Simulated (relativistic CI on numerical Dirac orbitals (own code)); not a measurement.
**Mc: what numerical and physical settings do to a radial Dirac CI calculation**

Reference input:

```
atom Mc  Z=115  charge=0  electrons=115
nucleus A=290  rms_radius_fm=6.1036
hamiltonian dirac-coulomb  breit=on  qed=on  c_scale=1
orbitals kli  potential=per-configuration
slater_scale 1
correlation none
mixing on
grid step=0.0125 r_max=393.8
scf mixing=0.4 start=green max_iterations=150 tolerance=2e-08 node_fill=0.05
configurations
  [Rn] 5f14 6d10 7s2 7p3
  [Rn] 5f14 6d10 7s2 7p2 7d
  [Rn] 5f14 6d10 7s2 7p2 8s
  [Rn] 5f14 6d10 7s2 7p2 8p
  [Rn] 5f14 6d10 7s2 7p2 8d
end
```

Computed lowest total energy -50796.93059 Ha, first excitation 15296.1 cm⁻¹, 69 SCF steps. Runs with settings changed; * marks those that are bad on purpose:

```csv
Changed,Outcome,Lowest level,ΔE (Ha),First excitation (cm⁻¹),SCF steps,Message
Slater scale 0.5,converged,7p³ ²P°3/2,-0.000669,14066.7,69,
start potential thomas-fermi,converged,7p³ ²P°3/2,-1.44e-08,15296.1,66,
grid step 0.03,converged,7p³ ²P°3/2,0.000804,15296.1,69,
Slater scale 0 *,converged,7p³ ²P°3/2,-0.00288,12805.7,69,
end of the grid at 31.5 bohr *,not converged,,,,26,orbital 7d3/2 not found
```

With so few configurations and no correlation, terms lie too far apart (by 10 to 50 % near neutrality), their order can be wrong, and levels of other configurations are missing.
